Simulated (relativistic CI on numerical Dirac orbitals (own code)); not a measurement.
Computed by Dirac-Coulomb-Breit CI, KLI orbitals optimised for each configuration, model QED (radiative potential, 1s self-energy scaled to tabulated hydrogen-like ionisation energies up to Z = 110 and extrapolated), unscaled Slater integrals (own radial code, finite nucleus).

The strongest absorption lines from the ground level of an ion, among the configurations computed and to levels below about 1060 eV (vacuum wavelength in nm, gf): 2.3939 (0.095), 2.6394 (1.1), 3.2059 (2), 3.9747 (9.5), 4.9156 (0.98), 5.5867 (0.001).

Which ion is it?
A. Ts³⁹⁺
B. Rg³³⁺
C. Fl³⁶⁺
D. Ts³⁷⁺

A. Ts³⁹⁺ has 78 electrons and the ground level 5s2 5p6 5d10 1S_0; the strongest line goes to 5s2 5p6 5d9 5f 1P°_1. The pattern of lines fixes the number of electrons, and along that sequence the line energies rise steadily with the charge (about as its square where n changes within one kind of shell, about linearly where n is kept but much faster in heavy ions where fine structure, which grows about as Z⁴, sets the gap, and irregularly where shells cross), which fixes Z. Configurations outside the model, such as inner-shell arrays, can give stronger lines. At this charge energies of transitions that change n are usually good to better than 1 %, and those within a shell (Δn = 0) to a few per cent.

LS names give the leading component of a level, which can be under half, so a name can repeat, a term be missing and a line seem to break the LS rules.

Time and hardware: the run behind this took 1.1 s (wall time) on one thread of Arm Neoverse N1. The host was shared with other jobs, which can slow a run.
